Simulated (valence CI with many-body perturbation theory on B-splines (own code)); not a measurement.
## Ra4+ in brief

Computed by relativistic CI+MBPT: six valence electrons over a frozen Dirac-Fock core [Xe] 4f14 5d10, radial functions for each j: 9 s, 9 p, 8 d, 6 f, 3 g, 1 h, with the one-electron correlation potential Σ1, the two-electron term Σ2, the three-electron term Σ3, Breit, model QED; selected CI, second order for the rest, scaled by the run's own slope (own B-spline code, finite nucleus).

With an open or low-lying f shell, different configurations can be misplaced against each other by up to about 5,000 cm⁻¹. No measured spectrum was set against this ion. As an estimate, levels hold to about 250 cm⁻¹ or 0.2 % of their energy and the worst to 1 %, as in measured heavy ions of charge 2 to 7; those with d or f electrons hold less well. Among the levels kept, up to 730 cm⁻¹ of a level comes from second order outside the variational space, and about a tenth of that is noise between levels of different J, which matters for small intervals.

Levels are named by their leading jj configuration (3d3/2^4 stands for four electrons in 3d with j = 3/2), which in mixed levels can hold well under half, so a name can repeat and another be missing.

Rates and lifetimes use the calculated energies. Strong lines usually hold to 10 to 20 %, long lifetimes can be off by a factor of two.

(1) What is the ground level?

(2) How well does LS coupling describe the low levels?

(3) What is the ionisation energy?

(4) Where does the other parity begin?

(5) Among levels below 25.135 eV, which E1 lines absorb most strongly from the ground level?

(6) Name the longest-lived excited levels whose lifetime is computed, and their main decay.

(7) What are the static dipole polarisabilities of the lowest levels?

Answers

(1) (6s^2 6p1/2^2 6p3/2^2) J=2, composition 72 % 6s2 6p4 3P + 25 % 6s2 6p4 1D, g = 1.371.

(2) Among the lowest 20 levels the leading LS term, summed over configurations, holds 46 % on average. For single configurations the figures are 42 % in LS and 83 % in jj coupling. Terms mix most in the J = 3 level at 21.056 eV, where the leading one holds 28 %.

(3) 53.75 eV; NIST lists 52.9 ± 1.9 eV (theoretical).

(4) At (6s^2 6p1/2^2 6p3/2 6d3/2) J=2, 18.389 eV.

(5) to (6s^2 6p1/2^2 6p3/2 6d5/2) J=3 at 58.88 nm, f = 0.767; to (6s^2 6p1/2^2 6p3/2 7s) J=2 at 56.76 nm, f = 0.352; to (6s^2 6p1/2^2 6p3/2 7s) J=1 at 55.28 nm, f = 0.250.

(6) (6s^2 6p1/2^2 6p3/2^2) J=0 at 1.655 eV lives 1.91 s, mostly by E2 to (6s^2 6p1/2^2 6p3/2^2) J=2; (6s^2 6p1/2 6p3/2^3) J=2 at 6.973 eV lives 656 μs, mostly by M1 to (6s^2 6p1/2^2 6p3/2^2) J=2; (6s^2 6p1/2 6p3/2^3) J=1 at 6.125 eV lives 412 μs, mostly by M1 to (6s^2 6p1/2^2 6p3/2^2) J=2. The lifetime of (6s^2 6p1/2^2 6p3/2 6d5/2) J=4 is too uncertain to give, and may be longer.

(7) (6s^2 6p1/2^2 6p3/2^2) J=2 7.82 (tensor 0.028); (6s^2 6p1/2^2 6p3/2^2) J=0 7.92; (6s^2 6p1/2 6p3/2^3) J=1 8.45 (tensor 0.049); (6s^2 6p1/2 6p3/2^3) J=2 8.47 (tensor 0.071) bohr³, of which the core gives 1.08.

The calculation behind this took 42 min of wall time on one thread of Intel Xeon at 2.3 GHz. The host was shared, so the time is rough.
